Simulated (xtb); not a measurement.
xtb job for B(H)3(OMe2) (C2H9BO), SMILES B.COC (of its parts, which are bonded in the computed structure), neutral, multiplicity 1, GFN2-xTB. 

```
$ xtb mol.xyz --gfn 2 --sp --chrg 0 --uhf 0 --json
$ cat mol.xyz
13

B      1.57438540    -0.08278124     0.00000002
H      2.00605238     0.40093534     0.99235765
H      2.00605241     0.40093534    -0.99235758
H      1.58334654    -1.27484966     0.00000003
C     -0.68344267    -0.07677869    -1.17119792
O     -0.02432401     0.36186943     0.00000000
C     -0.68344271    -0.07677869     1.17119790
H     -0.69162907    -1.16949201    -1.23789682
H     -0.13367167     0.32551190    -2.01893902
H     -1.71043617     0.30061717    -1.18079604
H     -1.71043621     0.30061716     1.18079598
H     -0.69162912    -1.16949201     1.23789680
H     -0.13367174     0.32551190     2.01893901
```

Output:

```
[banner left out]
          |                Calculation Setup                |
           -------------------------------------------------



           -------------------------------------------------
          |                 G F N 2 - x T B                 |
           -------------------------------------------------

        Reference                      10.1021/acs.jctc.8b01176
      * Hamiltonian:
        H0-scaling (s, p, d)           1.850000    2.230000    2.230000
        zeta-weighting                 0.500000
      * Dispersion:
        s8                             2.700000
        a1                             0.520000
        a2                             5.000000
        s9                             5.000000
      * Repulsion:
        kExp                           1.500000    1.000000
        rExp                           1.000000
      * Coulomb:
        alpha                          2.000000
        third order                    shell-resolved
        anisotropic                    true
        a3                             3.000000
        a5                             4.000000
        cn-shift                       1.200000
        cn-exp                         4.000000
        max-rad                        5.000000


          ...................................................
          :                      SETUP                      :
          :.................................................:
          :  # basis functions                  25          :
          :  # atomic orbitals                  25          :
          :  # shells                           17          :
          :  # electrons                        26          :
          :  max. iterations                   250          :
          :  Hamiltonian                  GFN2-xTB          :
          :  restarted?                      false          :
          :  GBSA solvation                  false          :
          :  PC potential                    false          :
          :  electronic temp.          300.0000000     K    :
          :  accuracy                    1.0000000          :
          :  -> integral cutoff          0.2500000E+02      :
          :  -> integral neglect         0.1000000E-07      :
          :  -> SCF convergence          0.1000000E-05 Eh   :
          :  -> wf. convergence          0.1000000E-03 e    :
          :  Broyden damping             0.4000000          :
          :  net charge                          0          :
          :  unpaired electrons                  0          :
          ...................................................

 iter      E             dE          RMSdq      gap      omega  full diag
   1    -14.1447144 -0.141447E+02  0.751E+00   10.74       0.0  T
   2    -14.2892129 -0.144499E+00  0.482E+00    9.48       1.0  T
   3    -14.2985199 -0.930704E-02  0.202E+00    9.05       1.0  T
   4    -14.2986297 -0.109793E-03  0.573E-01    8.91       1.0  T
   5    -14.2990890 -0.459315E-03  0.301E-01    8.95       1.0  T
   6    -14.3000141 -0.925043E-03  0.680E-02    8.98       1.0  T
   7    -14.3000541 -0.400330E-04  0.207E-02    8.99       1.3  T
   8    -14.3000570 -0.291573E-05  0.334E-03    8.98       8.3  T
   9    -14.3000571 -0.840368E-07  0.163E-03    8.98      17.0  T
  10    -14.3000571 -0.257682E-07  0.398E-04    8.98      69.7  T
  11    -14.3000572 -0.145952E-08  0.145E-04    8.98     191.0  T

   *** convergence criteria satisfied after 11 iterations ***

         #    Occupation            Energy/Eh            Energy/eV
      -------------------------------------------------------------
         1        2.0000           -0.7388043             -20.1039
       ...           ...                  ...                  ...
         7        2.0000           -0.5113680             -13.9150
         8        2.0000           -0.4979926             -13.5511
         9        2.0000           -0.4944636             -13.4550
        10        2.0000           -0.4613394             -12.5537
        11        2.0000           -0.4314336             -11.7399
        12        2.0000           -0.3727446             -10.1429
        13        2.0000           -0.3725758             -10.1383 (HOMO)
        14                         -0.0423901              -1.1535 (LUMO)
        15                          0.0570598               1.5527
        16                          0.0781159               2.1256
        17                          0.1004213               2.7326
        18                          0.1451040               3.9485
       ...                                ...                  ...
        25                          0.4703158              12.7979
      -------------------------------------------------------------
                  HL-Gap            0.3301856 Eh            8.9848 eV
             Fermi-level           -0.2074829 Eh           -5.6459 eV

 SCC (total)                   0 d,  0 h,  0 min,  0.005 sec
 SCC setup                      ...        0 min,  0.000 sec (  1.716%)
 Dispersion                     ...        0 min,  0.000 sec (  1.058%)
 classical contributions        ...        0 min,  0.000 sec (  0.701%)
 integral evaluation            ...        0 min,  0.001 sec ( 14.301%)
 iterations                     ...        0 min,  0.002 sec ( 45.917%)
 molecular gradient             ...        0 min,  0.002 sec ( 34.353%)
 printout                       ...        0 min,  0.000 sec (  1.821%)

         :::::::::::::::::::::::::::::::::::::::::::::::::::::
         ::                     SUMMARY                     ::
         :::::::::::::::::::::::::::::::::::::::::::::::::::::
         :: total energy             -14.154819373249 Eh    ::
         :: gradient norm              0.000177636278 Eh/a0 ::
         :: HOMO-LUMO gap              8.984808548452 eV    ::
         ::.................................................::
         :: SCC energy               -14.300051087832 Eh    ::
         :: -> isotropic ES            0.043500608216 Eh    ::
         :: -> anisotropic ES          0.008821847973 Eh    ::
         :: -> anisotropic XC          0.003443330606 Eh    ::
         :: -> dispersion             -0.006504375757 Eh    ::
         :: repulsion energy           0.145231714583 Eh    ::
         :: add. restraining           0.000000000000 Eh    ::
         :: total charge               0.000000000000 e     ::
         :::::::::::::::::::::::::::::::::::::::::::::::::::::

           -------------------------------------------------
          |                Property Printout                |
           -------------------------------------------------

    * Orbital Energies and Occupations

         #    Occupation            Energy/Eh            Energy/eV
      -------------------------------------------------------------
         1        2.0000           -0.7388043             -20.1039
         2        2.0000           -0.6747462             -18.3608
         3        2.0000           -0.6394135             -17.3993
         4        2.0000           -0.5919133             -16.1068
         5        2.0000           -0.5793578             -15.7651
         6        2.0000           -0.5768462             -15.6968
         7        2.0000           -0.5113680             -13.9150
         8        2.0000           -0.4979926             -13.5511
         9        2.0000           -0.4944636             -13.4550
        10        2.0000           -0.4613394             -12.5537
        11        2.0000           -0.4314336             -11.7399
        12        2.0000           -0.3727446             -10.1429
        13        2.0000           -0.3725758             -10.1383 (HOMO)
        14                         -0.0423901              -1.1535 (LUMO)
        15                          0.0570598               1.5527
        16                          0.0781159               2.1256
        17                          0.1004213               2.7326
        18                          0.1451040               3.9485
        19                          0.1740335               4.7357
        20                          0.1814962               4.9388
        21                          0.1882949               5.1238
        22                          0.2312795               6.2934
        23                          0.3324732               9.0471
        24                          0.3437083               9.3528
        25                          0.4703158              12.7979
      -------------------------------------------------------------
                  HL-Gap            0.3301856 Eh            8.9848 eV
             Fermi-level           -0.2074829 Eh           -5.6459 eV

     #   Z          covCN         q      C6AA      α(0)
     1   5 B        3.498     0.217    18.084     7.064
     2   1 H        0.933    -0.160     8.240     4.488
     3   1 H        0.933    -0.160     8.240     4.488
     4   1 H        0.930    -0.178     9.254     4.757
     5   6 C        3.660     0.019    20.528     6.502
     6   8 O        2.394    -0.145    16.461     5.480
     7   6 C        3.660     0.019    20.528     6.502
     8   1 H        0.924     0.058     2.224     2.332
     9   1 H        0.925     0.086     1.918     2.166
    10   1 H        0.924     0.050     2.321     2.382
    11   1 H        0.924     0.050     2.321     2.382
    12   1 H        0.924     0.058     2.224     2.332
    13   1 H        0.925     0.086     1.918     2.166

 Mol. C6AA /au·bohr⁶  :       1215.133233
 Mol. C8AA /au·bohr⁸  :      23863.818496
 Mol. α(0) /au        :         53.040789


Wiberg/Mayer (AO) data.
largest (>0.10) Wiberg bond orders for each atom

 ---------------------------------------------------------------------------
     #   Z sym  total        # sym  WBO       # sym  WBO       # sym  WBO
 ---------------------------------------------------------------------------
     1   5 B    3.397 --     3 H    0.961     2 H    0.961     4 H    0.959
                             6 O    0.490
     2   1 H    0.974 --     1 B    0.961
     3   1 H    0.974 --     1 B    0.961
     4   1 H    0.968 --     1 B    0.959
     5   6 C    3.925 --    10 H    0.979     8 H    0.976     9 H    0.976
                             6 O    0.963
     6   8 O    2.467 --     5 C    0.963     7 C    0.963     1 B    0.490
     7   6 C    3.925 --    11 H    0.979    12 H    0.976    13 H    0.976
                             6 O    0.963
     8   1 H    0.997 --     5 C    0.976
     9   1 H    0.993 --     5 C    0.976
    10   1 H    0.998 --     5 C    0.979
    11   1 H    0.998 --     7 C    0.979
    12   1 H    0.997 --     7 C    0.976
    13   1 H    0.993 --     7 C    0.976
 ---------------------------------------------------------------------------

Topologies differ in total number of bonds
Writing topology from bond orders to xtbtopo.mol

molecular dipole:
                 x           y           z       tot (Debye)
 q only:       -1.663      -0.048      -0.000
   full:       -2.044      -0.054      -0.000       5.198
molecular quadrupole (traceless):
                xx          xy          yy          xz          yz          zz
 q only:       -4.004       0.590      -0.480      -0.000       0.000       4.484
  q+dip:       -6.294       0.699       1.903      -0.000      -0.000       4.391
   full:       -5.227       0.526       0.729      -0.000      -0.000       4.498


           -------------------------------------------------
          | TOTAL ENERGY              -14.154819373249 Eh   |
          | GRADIENT NORM               0.000177636278 Eh/α |
          | HOMO-LUMO GAP               8.984808548452 eV   |
           -------------------------------------------------

------------------------------------------------------------------------
Note: The following floating-point exceptions are signalling: IEEE_UNDERFLOW_FLAG IEEE_DENORMAL
normal termination of xtb
------------------------------------------------------------------------
 total:
 SCF:
```

The calculation finished and met its thresholds.
